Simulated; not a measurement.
Reactions of C2H6AlFO, SMILES `[CH3][Al]([OH])[CH2]F`.

Computed with an electronic-structure code on PBE0-D4/def2-TZVP structures; ΔE is electronic, products minus reactants. CCSD(T)/CBS is the MP2 limit (def2-TZVPP, def2-QZVPP) plus CCSD(T) − MP2 in def2-TZVPP, frozen cores. This one scheme is used for every species. Functionals use def2-TZVPP. Elements past krypton have def2 core potentials. For Ge, Sn outer-core shells are correlated without core-valence functions, which leaves a few kJ/mol of doubt a bond. Scalar relativity is left out up to krypton. One conformer a species, not always the lowest.

```csv
reaction,CCSD(T)/CBS(def2) (eV)
`[CH3][Al]([OH])[CH2]F` + `CC[O][Zn][Cl]` → `CC(C)[O][Zn][Cl]` + `[OH][AlH][CH2]F`,?
`[CH3][Al]([OH])[CH2]F` + `O=CC[SiH2]O` → `[CH3][AlH][CH2]F` + `O=CC(O)[SiH2]O`,?
`[CH3][Al]([OH])[CH2]F` + H₂ → `[CH3][AlH][OH]` + fluoromethane,-0.43
`[CH3][Al]([OH])[CH2]F` + `N[SiH3]` → `FCN[SiH3]` + `[CH3][AlH][OH]`,0.11
`[CH3][Al]([OH])[CH2]F` + `FC1CC1` → `FCC1(F)CC1` + `[CH3][AlH][OH]`,-0.06
`[CH3][Al]([OH])[CH2]F` + `O[SiH2][SiH2]O[SiH3]` → `[CH3][Al]([OH])[SiH2]O` + `FC[SiH2]O[SiH3]`,?
`[CH3][Al]([OH])[CH2]F` + `C=NC(=N)S` → `[OH][Al]([SH])[CH2]F` + `C=NC(C)=N`,-1.25
`[CH3][Al]([OH])[CH2]F` + `[F][GeH]([AlH2])[SiH3]` → `[CH3][Al]([OH])[AlH2]` + `F[CH2][GeH]([F])[SiH3]`,0.32
`[CH3][Al]([OH])[CH2]F` + `[CH3][Sn][OH]` → `C[O][Sn][CH3]` + `[OH][AlH][CH2]F`,1.08
`[CH3][Al]([OH])[CH2]F` + `FBS` → `[CH3][AlH][OH]` + `FBSCF`,0.24
```

(1) Fill in the missing values. (Estimate.)

Largest T1 diagnostic: 0.017, for `C[O][Sn][CH3]`.

## Answers

(1) The calculation gave: `[CH3][Al]([OH])[CH2]F` + `CC[O][Zn][Cl]` → `CC(C)[O][Zn][Cl]` + `[OH][AlH][CH2]F`: +0.25 eV; `[CH3][Al]([OH])[CH2]F` + `O=CC[SiH2]O` → `[CH3][AlH][CH2]F` + `O=CC(O)[SiH2]O`: +2.52 eV; `[CH3][Al]([OH])[CH2]F` + `O[SiH2][SiH2]O[SiH3]` → `[CH3][Al]([OH])[SiH2]O` + `FC[SiH2]O[SiH3]`: -0.11 eV.

Wall-clock times of runs on species here (2 to 13 atoms): PBE0-D4/def2-TZVPP single point (27 runs), 0.05 to 6 s each on 2 to 4 threads, plus one NVIDIA H100 GPU for one of the runs; PBE0-D4/def2-TZVP vibrational analysis (18 runs), 0.15 s to 5.4 min each on 2 to 4 threads, plus one NVIDIA H100 GPU for 2 of the runs. They ran on various AMD EPYC, Arm Neoverse and Intel Xeon processors (where recorded). Some hosts and some GPUs were shared, so the times are rough. The program was a development build.
